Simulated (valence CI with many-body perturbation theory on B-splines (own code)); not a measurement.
Fl11+: calculated level list

Calculated by configuration interaction combined with many-body perturbation theory (CI+MBPT): three valence electrons over a frozen Dirac-Fock core [Rn] 5f14, radial functions for each j: 7 s, 7 p, 8 d, 6 f, 4 g, 1 h, with the one-electron correlation potential Σ1, the two-electron term Σ2, the three-electron term Σ3, Breit, model QED; selected CI, second order for the rest, scaled by the run's own slope (own B-spline code, finite nucleus).

No measured spectrum was set against this ion. As an estimate, terms of the open shell hold to 2 to 4 % of their energy, and close levels can change places. Excitations out of the core, of the other parity, are not computed and may begin above about 43.2 eV (a cautious bound); beyond it only levels of the ground parity were kept, without lifetimes. The start configuration was taken from a lighter ion of the sequence.

Levels 1 to 40 of 40, with energies above the lowest level, (6d3/2^3) J=3/2. "Leading %" is the weight of the configuration and term that name the level; weights of strongly mixed levels are sums over their largest components and can fall short. In the jj column 3d3/2^4 stands for four electrons in 3d with j = 3/2. Lifetimes count E1, E2, E3, M1 and M2 decay at the calculated energies, and are blank where another channel may lead or the interval is too uncertain; long ones can be off by a factor of two.

| No. | Configuration | Term | J | E (eV) | Leading % | g | Lifetime | Leading jj |
| --- | --- | --- | --- | --- | --- | --- | --- | --- |
| 1 | 6d³ | ⁴F | 3/2 | 0.000 | 50 | 0.693 |  | 6d3/2^3 (96 %) |
| 2 | 6d³ | ⁴F | 5/2 | 5.152 | 84 | 1.056 | 545 μs | 6d3/2^2 6d5/2 (98 %) |
| 3 | 6d³ | ⁴P | 3/2 | 5.909 | 39 | 1.203 | 675 μs | 6d3/2^2 6d5/2 (97 %) |
| 4 | 6d³ | ²G | 7/2 | 6.474 | 46 | 1.060 | 45.0 ms | 6d3/2^2 6d5/2 (94 %) |
| 5 | 6d³ | ⁴P | 1/2 | 6.542 | 58 | 1.823 | 1.74 ms | 6d3/2^2 6d5/2 (99 %) |
| 6 | 6d³ | ²H | 9/2 | 6.616 | 44 | 1.053 |  | 6d3/2^2 6d5/2 (98 %) |
| 7 | 6d³ | ⁴P | 5/2 | 9.360 | 43 | 1.300 | 2.94 ms | 6d3/2^2 6d5/2 (90 %) |
| 8 | 6d³ | ⁴F | 7/2 | 11.555 | 60 | 1.107 | 274 μs | 6d3/2 6d5/2^2 (97 %) |
| 9 | 6d³ | ⁴F | 9/2 | 12.150 | 52 | 1.142 | 479 μs | 6d3/2 6d5/2^2 (96 %) |
| 10 | 6d³ | ⁴P | 3/2 | 12.667 | 42 | 1.143 | 220 μs | 6d3/2 6d5/2^2 (98 %) |
| 11 | 6d³ | ²P | 1/2 | 12.855 | 57 | 1.512 | 356 μs | 6d3/2 6d5/2^2 (98 %) |
| 12 | 6d³ | ²D | 5/2 | 13.360 | 39 | 1.250 | 446 μs | 6d3/2 6d5/2^2 (90 %) |
| 13 | 6d³ | ²H | 11/2 | 13.442 | 100 | 1.090 | 1.10 ms | 6d3/2 6d5/2^2 (100 %) |
| 14 | 6d³ | ²D | 5/2 | 14.229 | 48 | 1.110 | 692 μs | 6d3/2 6d5/2^2 (95 %) |
| 15 | 6d³ | ²F | 7/2 | 14.456 | 81 | 1.101 | 838 μs | 6d3/2 6d5/2^2 (97 %) |
| 16 | 6d³ | ²D | 3/2 | 16.706 | 67 | 0.954 | 347 μs | 6d3/2 6d5/2^2 (86 %) |
| 17 | 6d³ | ²G | 9/2 | 18.468 | 52 | 1.157 | 220 μs | 6d5/2^3 (97 %) |
| 18 | 6d³ | ²D | 3/2 | 20.105 | 55 | 1.070 | 215 μs | 6d5/2^3 (86 %) |
| 19 | 6d³ | ²D | 5/2 | 21.501 | 62 | 1.168 | 154 μs | 6d5/2^3 (93 %) |
| 20 | 6d²7s | ⁴F | 3/2 | 23.397 | 80 | 0.488 | 43.0 μs | 6d3/2^2 7s (97 %) |
| 21 | 6d²7s | ⁴F | 5/2 | 24.224 | 49 | 1.041 | 25.8 μs | 6d3/2^2 7s (94 %) |
| 22 | 6d²7s | ⁴P | 1/2 | 26.636 | 65 | 2.280 | 21.9 μs | 6d3/2^2 7s (93 %) |
| 23 | 6d²7s | ⁴F | 7/2 | 29.457 | 89 | 1.223 | 25.2 μs | 6d3/2 6d5/2 7s (98 %) |
| 24 | 6d²7s | ⁴F | 5/2 | 30.086 | 48 | 1.121 | 23.6 μs | 6d3/2 6d5/2 7s (96 %) |
| 25 | 6d²7s | ⁴P | 3/2 | 30.811 | 85 | 1.580 | 22.9 μs | 6d3/2 6d5/2 7s (99 %) |
| 26 | 6d²7s | ²G | 9/2 | 31.322 | 55 | 1.209 | 22.5 μs | 6d3/2 6d5/2 7s (92 %) |
| 27 | 6d²7s | ²F | 5/2 | 31.337 | 48 | 1.182 | 17.3 μs | 6d3/2 6d5/2 7s (98 %) |
| 28 | 6d²7s | ²P | 3/2 | 32.200 | 41 | 1.066 | 18.5 μs | 6d3/2 6d5/2 7s (92 %) |
| 29 | 6d²7s | ²G | 7/2 | 32.247 | 72 | 0.959 | 20.2 μs | 6d3/2 6d5/2 7s (99 %) |
| 30 | 6d²7s | ²P | 1/2 | 32.887 | 74 | 1.131 | 16.3 μs | 6d3/2 6d5/2 7s (94 %) |
| 31 | 6d²7s | ⁴F | 9/2 | 36.476 | 56 | 1.235 | 19.1 μs | 6d5/2^2 7s (93 %) |
| 32 | 6d²7s | ²D | 5/2 | 37.594 | 52 | 1.340 | 17.3 μs | 6d5/2^2 7s (99 %) |
| 33 | 6d²7s | ²F | 7/2 | 37.903 | 63 | 1.086 | 14.7 μs | 6d5/2^2 7s (97 %) |
| 34 | 6d²7s | ²P | 3/2 | 38.798 | 55 | 1.130 | 14.9 μs | 6d5/2^2 7s (94 %) |
| 35 | 6d²7p | ⁴G° | 5/2 | 39.174 | 53 | 0.744 | 145 ps | 6d3/2^2 7p1/2 (99 %) |
| 36 | 6d²7p | ²D° | 3/2 | 40.581 | 41 | 0.773 | 35.3 ps | 6d3/2^2 7p1/2 (97 %) |
| 37 | 6d²7s | ²S | 1/2 | 41.181 | 73 | 1.925 | 14.6 μs | 6d5/2^2 7s (96 %) |
| 38 | 6d²7p | ⁴D° | 1/2 | 42.554 | 42 | 0.670 | 42.8 ps | 6d3/2^2 7p1/2 (96 %) |
| 39 | 6d7s² | ²D | 3/2 | 50.221 | 98 | 0.799 |  | 6d3/2 7s^2 (98 %) |
| 40 | 6d7s² | ²D | 5/2 | 56.678 | 98 | 1.200 |  | 6d5/2 7s^2 (98 %) |

The ionisation energy to 6d² ³F2 of the next ion comes out as 178.45 eV. All 40 levels together are meant to be complete up to 43.233 eV.

The run behind this took 1.9 min of wall time on one thread of Intel Xeon at 2.3 GHz. The host was shared with other jobs.
